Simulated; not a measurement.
Values are calculated unless marked as measured or tabulated.
Sg3+, 103 electrons, occupied as [Rn] 5f14 6d3 (the NIST ground configuration). Code: a radial shooting solver on a logarithmic mesh with Libxc functionals. Model: scalar-relativistic Kohn-Sham, BLYP, spin-unpolarised, spherical densities, point nucleus.

Unscreened Slater integrals over Kohn-Sham orbitals (hartree). Empty in this configuration: 7s.

| integral | value |
|---|---|
| F0(6d,6d) | 0.45398 |
| F2(6d,6d) | 0.24316 |
| F4(6d,6d) | 0.16261 |
| F0(6d,5f) | 0.56582 |
| F2(6d,5f) | 0.16836 |
| F4(6d,5f) | 0.084393 |
| G1(6d,5f) | 0.068764 |
| G3(6d,5f) | 0.057408 |
| G5(6d,5f) | 0.045003 |
| F0(6d,6p) | 0.52495 |
| F2(6d,6p) | 0.25341 |
| G1(6d,6p) | 0.27961 |
| G3(6d,6p) | 0.17576 |
| F0(6d,6s) | 0.55099 |
| G2(6d,6s) | 0.12701 |
| F0(6d,7s) | 0.38768 |
| G2(6d,7s) | 0.14650 |
| F0(5f,5f) | 1.0530 |
| F2(5f,5f) | 0.53014 |
| F4(5f,5f) | 0.35005 |
| F6(5f,5f) | 0.25868 |
| F0(5f,6p) | 0.77072 |
| F2(5f,6p) | 0.31906 |
| G2(5f,6p) | 0.17529 |
| G4(5f,6p) | 0.13477 |
| F0(5f,6s) | 0.91104 |
| G3(5f,6s) | 0.25948 |
| F0(5f,7s) | 0.44428 |
| G3(5f,7s) | 0.023145 |
| F0(6p,6p) | 0.66261 |
| F2(6p,6p) | 0.36334 |
| F0(6p,6s) | 0.72976 |
| G1(6p,6s) | 0.43348 |
| F0(6p,7s) | 0.42178 |
| G1(6p,7s) | 0.052564 |
| F0(6s,6s) | 0.83512 |
| F0(6s,7s) | 0.43462 |
| G0(6s,7s) | 0.019597 |
| F0(7s,7s) | 0.35175 |

Derived for the open shells (J is the average intra-shell exchange parameter used in DFT+U). 6d: Racah B = F2/49 - 5 F4/441 = 0.003119 hartree, C = 35 F4/441 = 0.01291 hartree, C/B = 4.14, F4/F2 = 0.669, J = (F2 + F4)/14 = 0.02898 hartree.

Run time: the calculation behind this needed 0.22 s of wall time on one thread (processor not recorded).
